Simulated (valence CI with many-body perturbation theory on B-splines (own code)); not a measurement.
## Level structure of Hs⁹⁵⁺

Level of theory: configuration interaction combined with many-body perturbation theory (CI+MBPT): three valence electrons over a frozen Dirac-Fock core [Ne], radial functions for each j: 9 s, 9 p, 8 d, 6 f, 3 g, 1 h, with the one-electron correlation potential Σ1 (screened to all orders), the two-electron term Σ2, the three-electron term Σ3, Breit, model QED; selected single and double excitations, second order for the rest, scaled by the run's own slope (own B-spline code, finite nucleus).

The last digits are not significant, and no measured levels were compared; by estimate large intervals hold to a few tenths of a per cent, small ones and those within an open d or f shell to about a per cent.

Levels 1 to 33 of 33, with energies above the lowest level, (3s^2 3p1/2) J=1/2. "Leading %" is the weight of the configuration and term that name the level; weights of strongly mixed levels are sums over their largest components and can fall short, so below about 35 % the name and the second component can differ from the true leading terms, or belong to a minority configuration. In the jj column 3d3/2^4 stands for four electrons in 3d with j = 3/2. Lifetimes count E1, E2, E3, M1 and M2 decay at the calculated energies, and are blank where another channel may lead or the interval is too uncertain; long ones can be off by a factor of two.

```
No.  Configuration  Term    J  E (× 10³ cm⁻¹)  Leading %  Lifetime      g              Leading jj
  1          3s²3p   ²P°  1/2            0.00        100            0.617      3s^2 3p1/2 (100 %)
  2          3s3p²    ⁴P  1/2          2554.1         46   9.54 ps  1.985      3s 3p1/2^2 (100 %)
  3          3s²3p   ²P°  3/2           19870         99   8.02 ps  1.302       3s^2 3p3/2 (99 %)
  4          3s3p²    ⁴P  3/2           21978         84   1.14 ps  1.565   3s 3p1/2 3p3/2 (98 %)
  5          3s3p²    ²D  5/2           22228         65   19.8 ps  1.300  3s 3p1/2 3p3/2 (100 %)
  6          3s²3d    ²D  3/2           22404         35   78.0 fs  0.959   3s 3p1/2 3p3/2 (64 %)
  7          3s3p²    ²P  1/2           22627         67   7.83 fs  1.297  3s 3p1/2 3p3/2 (100 %)
  8          3s²3d    ²D  3/2           23044         62   5.35 fs  0.842       3s^2 3d3/2 (62 %)
  9         3s3p3d   ⁴F°  3/2           24699         67   7.98 ps  0.574   3s 3p1/2 3d3/2 (94 %)
 10         3s3p3d   ²F°  5/2           24970         38   11.3 ps  0.982  3s 3p1/2 3d3/2 (100 %)
 11            3p³   ²P°  3/2           25012         31    144 fs  1.167    3p1/2^2 3p3/2 (62 %)
 12         3s3p3d   ⁴D°  1/2           25370         52   10.3 fs  0.413  3s 3p1/2 3d3/2 (100 %)
 13         3s3p3d   ²P°  3/2           25576         20   5.43 fs  1.244   3s 3p1/2 3d3/2 (69 %)
 14          3s²3d    ²D  5/2           26569         99    403 fs  1.171       3s^2 3d5/2 (99 %)
 15          3p²3d    ²D  3/2           27763         44   2.52 ps  0.765    3p1/2^2 3d3/2 (99 %)
 16         3s3p3d   ⁴P°  5/2           28725         38    414 fs  1.335  3s 3p1/2 3d5/2 (100 %)
 17         3s3p3d   ²F°  7/2           28937         42    465 fs  1.207  3s 3p1/2 3d5/2 (100 %)
 18         3s3p3d   ²F°  5/2           29078         49    428 fs  1.016  3s 3p1/2 3d5/2 (100 %)
 19         3s3p3d   ²P°  3/2           29110         40    220 fs  1.113   3s 3p1/2 3d5/2 (99 %)
 20          3p²3d    ²D  5/2           31748         37    414 fs  1.172    3p1/2^2 3d5/2 (99 %)
 21          3s3p²    ⁴P  5/2           41995         65   32.3 fs  1.428      3s 3p3/2^2 (100 %)
 22          3s3p²    ²S  1/2           42497         67   10.7 fs  1.940      3s 3p3/2^2 (100 %)
 23          3s3p²    ²P  3/2           42589         57   5.26 fs  1.172      3s 3p3/2^2 (100 %)
 24            3p³   ²D°  5/2           44591         41   29.1 fs  1.190   3s 3p3/2 3d3/2 (58 %)
 25            3p³   ⁴S°  3/2           44743         32   12.8 fs  1.397    3p1/2 3p3/2^2 (58 %)
 26         3s3p3d   ⁴P°  1/2           44867         79   13.2 fs  2.127   3s 3p3/2 3d3/2 (94 %)
 27         3s3p3d   ⁴D°  3/2           44903         30   6.16 fs  1.223   3s 3p3/2 3d3/2 (68 %)
 28         3s3p3d   ²F°  7/2           44956         48   14.1 fs  1.176  3s 3p3/2 3d3/2 (100 %)
 29            3p³   ²P°  1/2           44994         63   9.97 fs  0.598    3p1/2 3p3/2^2 (63 %)
 30            3p³   ²D°  5/2           45037         35   6.72 fs  1.097   3s 3p3/2 3d3/2 (64 %)
 31         3s3p3d   ²D°  3/2           45388         53   4.60 fs  1.014   3s 3p3/2 3d3/2 (89 %)
 32         3s3p3d   ²F°  5/2           45526         47   3.78 fs  1.003   3s 3p3/2 3d3/2 (77 %)
 33         3s3p3d   ²P°  1/2           45653         48   3.58 fs  0.611   3s 3p3/2 3d3/2 (70 %)
```

The ionisation energy to 3s² ¹S0 of the next ion comes out as 17711 eV (NIST: 17700 ± 400 eV (theoretical)). All 33 levels together are meant to be complete up to 47204 × 10³ cm⁻¹.

Timing: the run behind this took 18 s (wall time) on one thread of Arm Neoverse V1. The host was shared with other jobs.
